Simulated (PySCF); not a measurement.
C6H6O, SMILES O1CC(=C1)CC#C. Atoms are numbered in the order given.

```xyz
13

C      2.3585    -0.9568    -1.6085
C      1.6284    -1.0177    -0.6443
C      0.7153    -1.0816     0.5032
C     -0.3307    -0.0170     0.4787
C     -0.7783     0.9735     1.2708
O     -1.7646     1.4786     0.4442
C     -1.3683     0.4457    -0.5216
H      3.0124    -0.9032    -2.4580
H      1.2925    -0.9975     1.4399
H      0.2487    -2.0854     0.5238
H     -0.5830     1.4101     2.2530
H     -2.2098    -0.2334    -0.7319
H     -0.9937     0.9035    -1.4501
```

Geometry: B3LYP-D3(BJ)/def2-SVP. This is a generated structure with no PubChem entry under its InChIKey; it may be hypothetical. One conformer was computed; it need not be the lowest.

These are PBE/pcSseg-1 (PySCF) values and carry that method's errors.

GIAO shieldings, no solvent; atoms listed in one row are averaged. δ = σ(ref) − σ: ¹³C against TMS (σ = 182.0 ppm); ¹⁷O against H2O (σ = 334.3 ppm); ¹H against TMS (σ = 31.49 ppm), references at their B3LYP-D3(BJ)/def2-TZVP geometries, non-relativistic.

**Question.** Estimate the chemical shifts. (Estimate from the structure and the level; the computed values follow.)

**Answer.** 
| nucleus | atoms | count | δ (ppm) |
|---|---|---|---|
| ¹³C | C5 | 1 | 159.6 |
| ¹³C | C4 | 1 | 119.8 |
| ¹³C | C7 | 1 | 87.0 |
| ¹³C | C2 | 1 | 84.3 |
| ¹³C | C1 | 1 | 72.2 |
| ¹³C | C3 | 1 | 22.1 |
| ¹⁷O | O6 | 1 | 175.5 |
| ¹H | H11 | 1 | 7.04 |
| ¹H | H13 | 1 | 5.71 |
| ¹H | H12 | 1 | 5.43 |
| ¹H | H10 | 1 | 3.59 |
| ¹H | H9 | 1 | 3.43 |
| ¹H | H8 | 1 | 1.90 |
